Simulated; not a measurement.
An input meant for the cluster Li₄Br₃²⁺ (charge 2, doublet).

```yaml
crystal:
  periodic: [false, false, false]
  atoms:
    - {symbol: Li, position_ang: [-0.776781, -2.305071, 0.274617]}
    - {symbol: Li, position_ang: [1.615364, 0.287929, -1.816540]}
    - {symbol: Li, position_ang: [-1.803278, 1.655794, -0.009627]}
    - {symbol: Li, position_ang: [0.694949, 0.260535, 1.118006]}
    - {symbol: Br, position_ang: [1.496342, -1.652170, -0.336959]}
    - {symbol: Br, position_ang: [-1.748568, -0.354120, 1.377740]}
    - {symbol: Br, position_ang: [0.521962, 2.107113, -0.607237]}
basis:
  gaussian: {orbitals: "6-31G*"}
total_charge: 2
magnetization: {spin_polarized: true, initial_magnetization: 1}
hamiltonian: {xc: {name: HF}}
correlation: {active_space: {window: {electrons: 3, orbitals: 2}}}
```

```sh
$ dft run in.yaml --threads 4 --pin off --events-out ev --progress --plain --max-ram 3916MiB
```

Shortened log:

```
Error: invalid value for `correlation.active_space`: it starts from restricted Hartree–Fock orbitals; set hamiltonian.xc: hf without magnetization.spin_polarized
```

The 6-31G sets use Cartesian d functions.

Timing: the calculation behind this (7 atoms in its input) lasted 0.05 s of wall time on 4 threads of Arm Neoverse V1. The host was shared, so the time is rough. The program was a development build.
